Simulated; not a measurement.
Values are calculated unless marked as measured or tabulated.
Species: Eu2+. Configuration: [Xe] 4f7. Level of theory: non-relativistic Kohn-Sham, r2SCAN, spin-polarised, spherical densities, point nucleus; open shells are filled with parallel spins first (spin-orbit coupling, left out, can overturn this in heavy ions); meta-GGA in the generalised Kohn-Sham scheme; relativity is left out, which matters for an element this heavy (a radial shooting solver on a logarithmic mesh with Libxc functionals).

Radial electron density D(r) = 4 pi r^2 rho(r):

| r (bohr) | D(r) (e/bohr) | spin D(r) |
|---|---|---|
| 0.001611 | 4.737 | 0.0000475 |
| 0.001846 | 6.036 | 0.0000606 |
| 0.002132 | 7.766 | 0.0000779 |
| 0.002443 | 9.803 | 0.0000982 |
| 0.002821 | 12.47 | 0.000125 |
| 0.003232 | 15.54 | 0.000155 |
| 0.003732 | 19.46 | 0.000194 |
| 0.004276 | 23.86 | 0.000237 |
| 0.004938 | 29.29 | 0.000290 |
| 0.005658 | 35.13 | 0.000347 |
| 0.006534 | 41.98 | 0.000412 |
| 0.007486 | 48.94 | 0.000477 |
| 0.008645 | 56.51 | 0.000546 |
| 0.009905 | 63.49 | 0.000607 |
| 0.01144 | 70.16 | 0.000663 |
| 0.01311 | 75.26 | 0.000703 |
| 0.01514 | 78.84 | 0.000731 |
| 0.01748 | 80.21 | 0.000746 |
| 0.02003 | 79.47 | 0.000758 |
| 0.02313 | 77.04 | 0.000784 |
| 0.0265 | 74.21 | 0.000835 |
| 0.0306 | 72.15 | 0.000920 |
| 0.03506 | 72.60 | 0.000990 |
| 0.04049 | 76.75 | 0.000934 |
| 0.04639 | 84.16 | 0.000544 |
| 0.05357 | 94.18 | -0.000535 |
| 0.06138 | 102.9 | -0.00239 |
| 0.07088 | 108.1 | -0.00494 |
| 0.08121 | 107.1 | -0.00633 |
| 0.09379 | 100.0 | -0.00221 |
| 0.1075 | 91.13 | 0.0157 |
| 0.1241 | 84.52 | 0.0665 |
| 0.1422 | 84.42 | 0.171 |
| 0.1642 | 90.03 | 0.379 |
| 0.1881 | 95.24 | 0.715 |
| 0.2172 | 93.32 | 1.27 |
| 0.2489 | 81.48 | 2.02 |
| 0.2874 | 62.47 | 3.08 |
| 0.332 | 46.07 | 4.37 |
| 0.3803 | 39.70 | 5.69 |
| 0.4392 | 42.31 | 7.00 |
| 0.5032 | 47.05 | 7.86 |
| 0.5812 | 47.12 | 8.16 |
| 0.6658 | 40.59 | 7.82 |
| 0.769 | 30.00 | 6.96 |
| 0.881 | 20.84 | 5.90 |
| 1.017 | 14.58 | 4.67 |
| 1.166 | 11.59 | 3.53 |
| 1.346 | 9.809 | 2.41 |
| 1.542 | 8.133 | 1.51 |
| 1.781 | 5.986 | 0.789 |
| 2.041 | 3.909 | 0.356 |
| 2.357 | 2.115 | 0.118 |
| 2.7 | 0.9992 | 0.0298 |
| 3.118 | 0.3712 | 0.00469 |
| 3.573 | 0.1192 | 0.00101 |
| 4.126 | 0.02850 | 0.000633 |
| 4.727 | 0.005848 | 0.000360 |
| 5.459 | 0.0008448 | 0.000124 |

D(r) has 4 maxima, at r = 0.0178, 0.0744, 0.197, 0.541 bohr, and minima at 0.0321, 0.133, 0.390 bohr, inside which lie 1.97, 11.44, 29.43 electrons.

The calculation behind this took 0.4 s on one thread (processor not recorded).
